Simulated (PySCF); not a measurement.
Computed with PySCF 2.14.0 with B3LYP-D3(BJ)/def2-SVP // PBE-D3(BJ)/def2-SVP. Gas-phase values, no solvent. B3LYP has the VWN-RPA correlation part, as in Gaussian. Excitations are Tamm–Dancoff values on a coarser integration grid. The basis has no diffuse functions, so Rydberg states are missing or too high.

Reference species: pentalene `C1=CC2=CC=CC2=C1` (neutral, multiplicity 1).

```yaml
HOMO: -5.33 eV
S1–T1 gap (TDA): 0.81 eV
brightest of the four lowest singlets (TDA): 3.94 eV
LUMO: -2.92 eV
```

After one change: the HOMO rises by 0.10 eV; the S1–T1 gap (TDA) falls by 0.28 eV; the brightest of the four lowest singlets (TDA) rises by 1.37 eV; the LUMO rises by 1.47 eV.

Problem. Which change was made? The new species is one of these.
(A) sesquifulvalene `C1=CC=CC(=C2C=CC=C2)C=C1`
(B) azulene `c1ccc2cccc-2cc1`
(C) calicene `C1=CC(=C2C=C2)C=C1`

Solution. C, calicene `C1=CC(=C2C=C2)C=C1`
